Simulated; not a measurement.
Computed with an electronic-structure code on PBE0-D4/def2-TZVP structures; ΔE is electronic, products minus reactants. CBS: MP2 limit from def2 TZ/QZ plus the TZ coupled-cluster correction, frozen cores. Functionals use def2-TZVPP. One conformer a species, not always the lowest.

Consider the isomerisation: `CB[SiH](F)F` → `CB(F)[SiH2]F`.

| level | ΔE (kcal/mol) |
| --- | --- |
| PBE-D4 | -1.7 |
| PBE0-D4 | -0.5 |
| B2PLYP | 0.6 |
| PBE0 | -0.6 |

**Question.** What does CCSD(T)/CBS give? (An estimate is asked.)

**Answer.** Computed: +1.6 kcal/mol. The listed levels differ from it by -3.3, -2.1, -1.0, -2.2 kcal/mol.

Largest T1 diagnostic among the species: 0.013.

From PBE to PBE0 (25 % exact exchange), in def2-TZVPP and without D4, ΔE moves by +1.1 kcal/mol.

CCSD(T)/CBS has its own doubt, a few kJ/mol and more with outer-core shells, so smaller differences from it don't rank the levels.

Wall-clock times of runs on species here: CCSD(T)/def2-TZVPP single point (2 runs), 70 s to 1.8 min each. They ran on 4 threads of Arm Neoverse V1 or Intel Xeon Platinum 8488C. Shared hosts; development build.
